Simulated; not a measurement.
Results of a calculation; reference values are marked as such.
The chlorine ion Cl14+, configuration 1s1.5 2s1 2p0.5 (fractional occupations, a model configuration).

Code: a radial shooting solver on a logarithmic mesh with Libxc functionals. Model: non-relativistic Kohn-Sham, PW91, spin-unpolarised, spherical densities, point nucleus; without spin polarisation the odd electron is poorly described.

Energy parts (Ry):
total: -515.13689
kinetic: 514.98749
electron-nucleus: -1056.18651
Hartree: 44.93685
exchange-correlation: -18.87471

Orbitals (lengths in bohr, moments of r in powers of bohr; r(90%) holds 90 % of the orbital's charge):
orbital  occ.  eigenvalue (Ry)    <r^2>  r(90%)
1s        1.5        -259.5593  0.01079   0.160
2s          1        -57.98613   0.1659   0.575
2p        0.5        -56.01556   0.1249   0.517

The highest occupied level is 2p at -762.13 eV. Virial ratio -V/T = 2.00029. The electron density at the nucleus is 2458 e/bohr^3. The density falls to 0.001 e/bohr^3 at r = 1.02 bohr. Summed over all electrons, <r^2> = 0.2446 bohr^2, which gives a Langevin (diamagnetic) susceptibility term of -0.194 x 10^-6 cm^3/mol.

Cost: the run behind this needed 0.03 s of wall time on one thread (processor not recorded).
